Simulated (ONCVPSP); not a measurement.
Pseudopotential generation for Ce (Z = 58): ONCV, PBEsol, scalar-relativistic.

ONCVPSP 4.0.1 was run on this input:

```
# ATOM AND REFERENCE CONFIGURATION
# atsym  z   nc   nv     iexc    psfile
  Ce 58.00    8    6  -116133      upf
#
#   n    l    f
    1    0    2.00
    2    0    2.00
    2    1    6.00
    3    0    2.00
    3    1    6.00
    3    2   10.00
    4    0    2.00
    4    1    6.00
    4    2   10.00
    4    3    1.00
    5    0    2.00
    5    1    6.00
    5    2    1.00
    6    0    2.00
#
# PSEUDOPOTENTIAL AND OPTIMIZATION
# lmax
    3
#
#   l,   rc,      ep,       ncon, nbas, qcut
    0    2.50    0.00    4    9    5.80
    1    2.20    0.00    4    8    7.00
    2    1.00    0.00    4    9   16.40
    3    1.75    0.00    4    8    9.80
#
# LOCAL POTENTIAL
# lloc, lpopt,  rc(5),   dvloc0
    4    5    0.90    0.00
#
# VANDERBILT-KLEINMAN-BYLANDER PROJECTORs
# l, nproj, debl
    0    2    3.80
    1    3    1.00
    2    3    1.20
    3    2    3.40
#
# MODEL CORE CHARGE
# icmod, fcfact, rcfact
    3    4.25    1.20
#
# LOG DERIVATIVE ANALYSIS
# epsh1, epsh2, depsh
   -6.00    5.00    0.04
#
# OUTPUT GRID
# rlmax, drl
    6.00    0.01
#
# TEST CONFIGURATIONS
# ncnf
    4
# nvcnf
#   n    l    f
    6
    4    2   10.00
    4    3    1.00
    5    0    2.00
    5    1    6.00
    5    2    1.00
    6    0    1.00
#
    6
    4    2   10.00
    4    3    1.00
    5    0    2.00
    5    1    6.00
    5    2    1.00
    6    0    0.00
#
    6
    4    2   10.00
    4    3    1.00
    5    0    2.00
    5    1    6.00
    5    2    0.00
    6    0    0.00
#
    6
    4    2   10.00
    4    3    2.00
    5    0    2.00
    5    1    6.00
    5    2    0.00
    6    0    2.00
#
```

Command:

```bash
oncvpsp.x < Ce.dat > Ce.out
```

Output (shortened: citation, most of the input echo, consistency checks and plot data are left out):

```
ONCVPSP  (Optimized Norm-Conservinng Vanderbilt PSeudopotential)
scalar-relativistic version 4.0.1

#   n    l    f        energy (Ha)
    1    0    2.00    -1.4792661E+03
    2    0    2.00    -2.3686338E+02
    2    1    6.00    -2.1216170E+02
    3    0    2.00    -5.0996954E+01
    3    1    6.00    -4.3142148E+01
    3    2   10.00    -3.1978640E+01
    4    0    2.00    -1.0311698E+01
    4    1    6.00    -7.7471865E+00
    4    2   10.00    -4.0570331E+00
    4    3    1.00    -1.9929244E-01
    5    0    2.00    -1.4924914E+00
    5    1    6.00    -8.5350157E-01
    5    2    1.00    -1.1293552E-01
    6    0    2.00    -1.3855678E-01

Reference configufation results
  iterations    28
  all-electron total energy (Ha)   -8.85709784D+03

Begin loop to  construct optimized pseudo wave functions
and semi-local pseudopoentials for all angular momenta

Calculating optimized projector #   1

 for l=   0

    Fraction of norm inside rc  0.960042
    Optimizing pswf for qcut=   5.80 a_B^-1,  ecut=  16.81 Ha
    Residual kinetic energy error=  3.55D-08 Ha

    Energy error per electron        Cutoff
         Ha          eV             Ha
         0.01000     0.27211        7.24
         0.00100     0.02721        9.96
         0.00010     0.00272       12.01
         0.00001     0.00027       13.59

Calculating optimized projector #   2

 for l=   0

    Fraction of norm inside rc  0.076475
    Optimizing pswf for qcut=   5.80 a_B^-1,  ecut=  16.81 Ha
    Residual kinetic energy error=  5.81D-08 Ha

    Energy error per electron        Cutoff
         Ha          eV             Ha
         0.01000     0.27211        5.32
         0.00100     0.02721        8.93
         0.00010     0.00272       11.45
         0.00001     0.00027       13.40

   Wellstate for l =  1  n =  6
     eigenvalue =   0.1465
     asymptotic potential =   0.6465
     half-point radius =  5.1521

   Wellstate for l =  1  n =  7
     eigenvalue =   1.1465
     asymptotic potential =   1.6465
     half-point radius =  4.7408

Calculating optimized projector #   1

 for l=   1

    Fraction of norm inside rc  0.793295
    Optimizing pswf for qcut=   6.99 a_B^-1,  ecut=  24.44 Ha
    Residual kinetic energy error=  3.27D-08 Ha

    Energy error per electron        Cutoff
         Ha          eV             Ha
         0.01000     0.27211        9.75
         0.00100     0.02721       14.01
         0.00010     0.00272       17.23
         0.00001     0.00027       19.63

Calculating optimized projector #   2

 for l=   1

    Fraction of norm inside rc  0.097997
    Optimizing pswf for qcut=   6.99 a_B^-1,  ecut=  24.44 Ha
    Residual kinetic energy error=  3.47D-08 Ha

    Energy error per electron        Cutoff
         Ha          eV             Ha
         0.01000     0.27211        6.86
         0.00100     0.02721       13.00
         0.00010     0.00272       16.72
         0.00001     0.00027       19.51

Calculating optimized projector #   3

 for l=   1

    Fraction of norm inside rc  0.103134
    Optimizing pswf for qcut=   6.99 a_B^-1,  ecut=  24.44 Ha
    Residual kinetic energy error=  1.70D-07 Ha

    Energy error per electron        Cutoff
         Ha          eV             Ha
         0.01000     0.27211        9.79
         0.00100     0.02721       14.70
         0.00010     0.00272       18.16
         0.00001     0.00027       20.87

   Wellstate for l =  2  n =  6
     eigenvalue =   1.0871
     asymptotic potential =   1.5871
     half-point radius =  3.7469

Calculating optimized projector #   1

 for l=   2

    Fraction of norm inside rc  0.832186
    Optimizing pswf for qcut=  16.40 a_B^-1,  ecut= 134.50 Ha
    Residual kinetic energy error=  3.93D-08 Ha

    Energy error per electron        Cutoff
         Ha          eV             Ha
         0.01000     0.27211       66.90
         0.00100     0.02721       83.47
         0.00010     0.00272       98.15
         0.00001     0.00027      110.51

Calculating optimized projector #   2

 for l=   2

    Fraction of norm inside rc  0.027902
    Optimizing pswf for qcut=  16.40 a_B^-1,  ecut= 134.50 Ha
    Residual kinetic energy error=  5.84D-09 Ha

    Energy error per electron        Cutoff
         Ha          eV             Ha
         0.01000     0.27211       49.15
         0.00100     0.02721       67.76
         0.00010     0.00272       84.25
         0.00001     0.00027       99.80

Calculating optimized projector #   3

 for l=   2

    Fraction of norm inside rc  0.027280
    Optimizing pswf for qcut=  16.40 a_B^-1,  ecut= 134.50 Ha
    Residual kinetic energy error=  1.03D-08 Ha

    Energy error per electron        Cutoff
         Ha          eV             Ha
         0.01000     0.27211       51.03
         0.00100     0.02721       69.65
         0.00010     0.00272       86.31
         0.00001     0.00027      101.85

   Wellstate for l =  3  n =  7
     eigenvalue =   3.2007
     asymptotic potential =   3.7007
     half-point radius =  3.9915

Calculating optimized projector #   1

 for l=   3

    Fraction of norm inside rc  0.868653
    Optimizing pswf for qcut=   9.81 a_B^-1,  ecut=  48.12 Ha
    Residual kinetic energy error=  1.18D-05 Ha

    Energy error per electron        Cutoff
         Ha          eV             Ha
         0.01000     0.27211       35.67
         0.00100     0.02721       40.74
         0.00010     0.00272       44.48
         0.00001     0.00027       49.80

Calculating optimized projector #   2

 for l=   3

    Fraction of norm inside rc  0.135354
    Optimizing pswf for qcut=   9.81 a_B^-1,  ecut=  48.12 Ha
    Residual kinetic energy error=  2.04D-04 Ha

    Energy error per electron        Cutoff
         Ha          eV             Ha
         0.01000     0.27211       38.47
         0.00100     0.02721       44.30
         0.00010     0.00272       59.04
         0.00001     0.00027      112.85

Construct Vanderbilt / Kleinmman-Bylander projectors

B matrix Hermiticity error, ll=   0
   1   2    9.3105E-05

  Orthonormal projector coefficients  1.4619E+01  9.6402E-01

B matrix Hermiticity error, ll=   1
   1   2    8.2268E-05
   1   3   -1.7629E-04
   2   3    4.5477E-05

  Orthonormal projector coefficients  1.4325E+01  1.6672E+00  1.6499E-01

B matrix Hermiticity error, ll=   2
   1   2    6.9847E-04
   1   3   -9.2098E-04
   2   3    5.4593E-05

  Orthonormal projector coefficients  1.0565E+00 -4.9095E-01  2.3314E-01

B matrix Hermiticity error, ll=   3
   1   2    3.3247E-04

  Orthonormal projector coefficients -5.9751E+00 -3.8906E+00

Model core correction analysis
  based on d2Exc/dn_idn_j

d2excae - all-electron derivatives

   -3.022150D-02   -2.038858D-02   -7.284285D-03   -4.651797D-03
   -1.277502D-03   -6.796163D-04
   -2.038866D-02   -1.839242D-02   -1.399484D-02   -1.094691D-02
   -4.490824D-03   -1.625810D-03
   -7.284165D-03   -1.399443D-02   -2.553068D-02   -2.231749D-02
   -9.047756D-03   -1.708295D-03
   -4.651773D-03   -1.094661D-02   -2.231756D-02   -2.224274D-02
   -1.249047D-02   -2.777973D-03
   -1.277508D-03   -4.490578D-03   -9.047683D-03   -1.249022D-02
   -1.756247D-02   -1.381513D-02
   -6.796203D-04   -1.625605D-03   -1.708206D-03   -2.777635D-03
   -1.381028D-02   -2.373025D-02

d2excps - pseudofunction derivatives with no core correction

   -4.886322D-02   -2.513597D-02   -1.194726D-02   -5.584285D-03
   -2.150590D-03   -1.124978D-03
   -2.513578D-02   -3.034259D-02   -2.009601D-02   -1.465450D-02
   -4.493379D-03   -2.152370D-03
   -1.194736D-02   -2.009618D-02   -2.341008D-02   -2.168318D-02
   -8.724662D-03   -1.593812D-03
   -5.584312D-03   -1.465452D-02   -2.168308D-02   -2.275189D-02
   -1.243807D-02   -2.737931D-03
   -2.150658D-03   -4.493151D-03   -8.724544D-03   -1.243782D-02
   -1.761586D-02   -1.380206D-02
   -1.125004D-03   -2.152216D-03   -1.593710D-03   -2.737593D-03
   -1.379721D-02   -2.371765D-02

rms 2nd derivative error    4.380690E-03

rmatch, rhocmatch    0.6183   46.5371

Teter function model core charge with specified parameters

d2excps - pseudofunction derivatives with core correction

   -3.911106D-02   -2.376963D-02   -1.106969D-02   -5.468324D-03
   -1.601151D-03   -1.033373D-03
   -2.376937D-02   -3.018000D-02   -2.003718D-02   -1.467378D-02
   -4.424695D-03   -2.144852D-03
   -1.106973D-02   -2.003732D-02   -2.336772D-02   -2.169135D-02
   -8.672763D-03   -1.588882D-03
   -5.468345D-03   -1.467379D-02   -2.169125D-02   -2.276189D-02
   -1.243099D-02   -2.738525D-03
   -1.601172D-03   -4.424470D-03   -8.672645D-03   -1.243074D-02
   -1.758363D-02   -1.379673D-02
   -1.033391D-03   -2.144695D-03   -1.588779D-03   -2.738187D-03
   -1.379188D-02   -2.371708D-02

rms 2nd derivative error    3.243344E-03

Pseudoatom total energy -206.986440

Diagnostic tests using Vanderbilt-Kleinman-Bylander pseudopotentials
  1 or more projectors used as specified by nproj input data

   l    rcore       rmatch      e in        delta e   norm test  slope test

   0   2.5066602   2.5827678  -1.4924914   0.0000007   1.0001073   1.0001009
   0   2.5066602   2.5827678  -0.1385568   0.0000009   1.0000194   1.0000157

   1   2.2107410   2.2778639  -0.8535016  -0.0000028   1.0000903   1.0000978
   1   2.2107410   2.2778639   0.1464984   0.0000060   1.0002045   1.0002045
   1   2.2107410   2.2778639   1.1464984   0.0000236   1.0002226   1.0002226

   2   1.0037011   1.0341757  -4.0570331   0.0001019   1.0003321   1.0004237
   2   1.0037011   1.0341757  -0.1129355   0.0000511   1.0004902   1.0003241
   2   1.0037011   1.0341757   1.0870645   0.0005250   1.0007837   1.0007837

   3   1.7507197   1.8038754  -0.1992924  -0.0000004   1.0001443   1.0001425
   3   1.7507197   1.8038754   3.2007076   0.0000652   1.0001708   1.0001708

 Testing for bound ghosts
   n   l    E NL Schr. Eq   E Basis Diag.   E Cutoff

       0                      -12.935020     55.89  WARNING - GHOST(-)
   1   0       -1.492491       -1.492487     55.89
   2   0       -0.138556       -0.122426     55.89

   2   1       -0.853504       -0.853484     80.98

   3   2       -4.056931       -4.056866    551.21
   4   2       -0.112884        0.298416    551.21

   4   3       -0.199293       -0.198624    126.97

 Testing for highly-localized positive-energy ghosts
       l    <radius>/rc     E Basis Diag.   E Cutoff

       1        0.187765       -0.563250     80.98  WARNING - GHOST(+)

Test configuration 0

   n   l     f        eae           eps        diff
   1   0  2.0000-1479.26609353
   2   0  2.0000 -236.86337912
   2   1  6.0000 -212.16169766
   3   0  2.0000  -50.99695435
   3   1  6.0000  -43.14214780
   3   2 10.0000  -31.97864035
   4   0  2.0000  -10.31169821
   4   1  6.0000   -7.74718653
   4   2 10.0000   -4.05703306   -4.05693118    1.02D-04
   4   3  1.0000   -0.19929244   -0.19929284   -4.04D-07
   5   0  2.0000   -1.49249139   -1.49249073    6.52D-07
   5   1  6.0000   -0.85350157   -0.85350442   -2.85D-06
   5   2  1.0000   -0.11293552   -0.11288445    5.11D-05
   6   0  2.0000   -0.13855678   -0.13855584    9.46D-07

    Total energies and differences
      AE_ref= -8.85709784D+03  AE_tst= -8.85709784D+03  dif=  0.00D+00
      PS_ref= -2.06986440D+02  PS_tst= -2.06986440D+02  dif= -5.12D-13
      PSP excitation error=  5.12D-13

Test configuration 1

   n   l     f        eae           eps        diff
   1   0  2.0000-1479.48567196
   2   0  2.0000 -237.08205517
   2   1  6.0000 -212.38042259
   3   0  2.0000  -51.21548495
   3   1  6.0000  -43.36068182
   3   2 10.0000  -32.19715395
   4   0  2.0000  -10.53009734
   4   1  6.0000   -7.96555743
   4   2 10.0000   -4.27530756   -4.27583861   -5.31D-04
   4   3  1.0000   -0.41689111   -0.41712641   -2.35D-04
   5   0  2.0000   -1.71016152   -1.71037967   -2.18D-04
   5   1  6.0000   -1.07056202   -1.07059165   -2.96D-05
   5   2  1.0000   -0.31549597   -0.31541384    8.21D-05
   6   0  1.0000   -0.31301902   -0.31303606   -1.70D-05

    Total energies and differences
      AE_ref= -8.85709784D+03  AE_tst= -8.85687355D+03  dif=  2.24D-01
      PS_ref= -2.06986440D+02  PS_tst= -2.06762098D+02  dif=  2.24D-01
      PSP excitation error= -4.91D-05

Test configuration 2

   n   l     f        eae           eps        diff
   1   0  2.0000-1479.74220500
   2   0  2.0000 -237.33729388
   2   1  6.0000 -212.63572931
   3   0  2.0000  -51.47034267
   3   1  6.0000  -43.61554524
   3   2 10.0000  -32.45201665
   4   0  2.0000  -10.78456376
   4   1  6.0000   -8.21996346
   4   2 10.0000   -4.52953901   -4.53140862   -1.87D-03
   4   3  1.0000   -0.66956148   -0.67026447   -7.03D-04
   5   0  2.0000   -1.96251852   -1.96314874   -6.30D-04
   5   1  6.0000   -1.32083019   -1.32092979   -9.96D-05
   5   2  1.0000   -0.54453599   -0.54444345    9.25D-05

    Total energies and differences
      AE_ref= -8.85709784D+03  AE_tst= -8.85646791D+03  dif=  6.30D-01
      PS_ref= -2.06986440D+02  PS_tst= -2.06356345D+02  dif=  6.30D-01
      PSP excitation error= -1.65D-04

Test configuration 3

   n   l     f        eae           eps        diff
   1   0  2.0000-1480.13670590
   2   0  2.0000 -237.73522219
   2   1  6.0000 -213.03353224
   3   0  2.0000  -51.86515866
   3   1  6.0000  -44.01038098
   3   2 10.0000  -32.84749203
   4   0  2.0000  -11.17644826
   4   1  6.0000   -8.61169323
   4   2 10.0000   -4.92108554   -4.92588038   -4.79D-03
   4   3  1.0000   -1.05462983   -1.05575964   -1.13D-03
   5   0  2.0000   -2.34152185   -2.34237107   -8.49D-04
   5   1  6.0000   -1.68842361   -1.68838442    3.92D-05

    Total energies and differences
      AE_ref= -8.85709784D+03  AE_tst= -8.85576464D+03  dif=  1.33D+00
      PS_ref= -2.06986440D+02  PS_tst= -2.05653032D+02  dif=  1.33D+00
      PSP excitation error= -2.05D-04

Test configuration 4

psatom: WARNING lschvkbb convergence error n,l,iter=   4   3   1
ea(ii),et,emin,emax -2.406621E-02 -2.647284E-02 -2.647284E-02 -2.647284E-02
run_config: WARNING for fully non-local PS atom, stg. 2
 WARNING no output for configuration 5
```

Note: ghosts flagged at negative energy: s at -352.0 eV, p at -15.3 eV; no localised positive-energy state flagged. A true bound ghost makes a file unfit for plane-wave use.

The run took about 6 s on one core of a shared server CPU.
